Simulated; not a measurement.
Computed with an electronic-structure code.

A structure relaxed at PBE0-D4/def2-TZVP, charge 0, multiplicity 1:

Cartesian coordinates in Å:
```
C 2.107 -1.909 -0.829
C 0.926 -1.269 -1.552
C -0.037 -0.621 -0.601
C -1.095 -1.340 -0.052
C -1.963 -0.758 0.861
C -1.785 0.558 1.243
C -0.734 1.292 0.703
C -0.579 2.699 1.134
O -1.295 3.260 1.922
O 0.466 3.318 0.554
C 0.131 0.702 -0.212
H 2.796 -2.374 -1.537
H 2.662 -1.164 -0.254
H 1.767 -2.677 -0.130
H 1.293 -0.523 -2.262
H 0.402 -2.029 -2.139
H -1.243 -2.373 -0.350
H -2.783 -1.336 1.272
H -2.448 1.039 1.952
H 0.469 4.219 0.906
H 0.943 1.287 -0.628
```

**Question.** Give its formula and SMILES.

**Answer.** C9H10O2, `CCc1cccc(C(=O)O)c1`.

**Question.** Point group (tolerance 0.08 Å, 0.16 Å for H)?

**Answer.** C1.

**Question.** Summarise the bond lengths by kind.

**Answer.** 9 × C–C 1.383 to 1.525 Å; 9 × C–H 1.083 to 1.094 Å; 2 × C–O 1.204 to 1.346 Å; 1 × H–O 0.967 Å.

Wall time of a run on this molecule (21 atoms): PBE0-D4/def2-TZVP relaxation, 29 s. It ran on one NVIDIA H100 GPU, with 4 threads of AMD EPYC 7R13. The host and GPU were shared with other jobs. The program was a development build.
